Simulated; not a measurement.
System: C₄H₄OSe, net charge 0, singlet state. SMILES: Oc1cc[se]c1. Conformer: planar, with the hydroxyl H7 on the C3 side (anti to the C2=C6 bond); the other OH rotamer was not optimised.

Atoms: O1, C2, C3, C4, Se5, C6, H7, H8, H9, H10. Bonds: O1-C2, O1-H7, C2-C3, C2-C6, C3-C4, C3-H8, C4-Se5, C4-H9, Se5-C6, C6-H10.

Optimised bond lengths (Å) and angles (degrees) at several levels: HF/def2-TZVP with the program; r2SCAN/def2-TZVP with the program; B3LYP-D3(BJ)/def2-TZVP with the program.

```csv
coordinate,HF/def2-TZVP,r2SCAN/def2-TZVP,B3LYP-D3(BJ)/def2-TZVP
O1-C2,1.348,(withheld),1.367
O1-H7,0.941,(withheld),0.963
C2-C3,1.443,(withheld),1.433
C2-C6,1.337,(withheld),1.359
C3-C4,1.336,(withheld),1.356
C3-H8,1.075,(withheld),1.083
C4-Se5,1.856,1.856,1.866
C4-H9,1.070,(withheld),1.077
C2-O1-H7,111.1,(withheld),109.4
O1-C2-C3,122.4,(withheld),123.3
O1-C2-C6,122.4,(withheld),121.4
C3-C2-C6,115.2,115.3,115.3
C2-C3-C4,114.5,114.5,114.6
```

Q: Some entries are withheld; supply them.

A: 
- O1-C2, r2SCAN/def2-TZVP: 1.366
- O1-H7, r2SCAN/def2-TZVP: 0.964
- C2-C3, r2SCAN/def2-TZVP: 1.428
- C2-C6, r2SCAN/def2-TZVP: 1.365
- C3-C4, r2SCAN/def2-TZVP: 1.361
- C3-H8, r2SCAN/def2-TZVP: 1.085
- C4-H9, r2SCAN/def2-TZVP: 1.079
- C2-O1-H7, r2SCAN/def2-TZVP: 108.6
- O1-C2-C3, r2SCAN/def2-TZVP: 123.5
- O1-C2-C6, r2SCAN/def2-TZVP: 121.2
